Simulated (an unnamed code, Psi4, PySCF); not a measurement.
Dimer: AsH3 (SMILES [AsH3]) (first 4 atoms) with H4OSi (SMILES O[SiH3]); geometry from B3LYP-D3(BJ)/def2-TZVP.
(charge 0, multiplicity 1):
```tsv
atom	x (Å)	y (Å)	z (Å)
As	-0.3709	-0.1267	-0.2445
H	-1.8275	-0.1872	-0.6745
H	0.1498	-0.5095	-1.6204
H	-0.2570	1.3649	-0.5151
O	0.7455	-1.3314	2.9145
Si	0.6226	-0.0728	3.9712
H	0.4865	-1.1633	1.9991
H	1.5076	1.0587	3.5926
H	1.0277	-0.5962	5.2915
H	-0.7656	0.4512	4.0475
```

Interaction energies are E(AB) − E(A) − E(B) at the monomers' geometry in the complex; basis-set methods are counterpoise corrected.

Correlated levels freeze the cores. Filled d and f shells under p-block atoms count as core. CBS(a, b) extrapolates the correlation energy as X⁻³ and adds the Hartree–Fock energy of set b.

Programs: unnamed code; Psi4 for SAPT; PySCF for M06-2X. Each number belongs to the level named beside it.

**Question.** What is the computed interaction energy (M06-2X/def2-TZVPPD)?

**Answer.** -122 meV

**Question.** Estimate the interaction energy that SAPT0/aug-cc-pVDZ returns for this input.

**Answer.** -126 meV

**Question.** Estimate the interaction energy that MP2/CBS(def2-TZVPPD, def2-QZVPPD) returns for this input.

**Answer.** -136 meV
